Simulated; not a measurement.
Results of a calculation; reference values are marked as such.
The actinium ion Ac+, 88 electrons, occupied as [Rn] 7s2. Code: a radial shooting solver on a logarithmic mesh with Libxc functionals. Model: Dirac Kohn-Sham, PBE, spin-unpolarised, spherical densities, point nucleus.

Normalised radial functions P(r) = r R(r) (large component), r in bohr:

```
   r/bohr * 5d3/2, o 6p3/2 (the largest magnitude, 1.12, reaches the edge; | marks zero, & curves that meet)
 0.001245                             &
 0.002013                             &
 0.003227                             &
 0.005215                             &
  0.00836                             *o
  0.01351                             |*o
  0.02166                             | *o
    0.035                             |   &
  0.05612                             |o      *
  0.09069                         o   |          *
   0.1454                         o   |  *
    0.235                *            |    o
   0.3767                    *        |  o
   0.6088                   o         |                   *
   0.9839                             o                          *
    1.577                             |         *        o
    2.549                             |*            o
    4.087                             *  o
    6.604                             &
    10.59                             &
```

5d3/2: eigenvalue -90.471 eV, 2 radial nodes at r = 0.160, 0.445 bohr, <r> = 0.945 bohr, 90 % of the charge inside 1.38 bohr. 6p3/2: eigenvalue -25.208 eV, 4 radial nodes at r = 0.0649, 0.183, 0.423, 0.979 bohr, <r> = 2.03 bohr, 90 % of the charge inside 2.92 bohr.

The calculation behind this took 0.19 s (wall time) on one thread (processor not recorded).
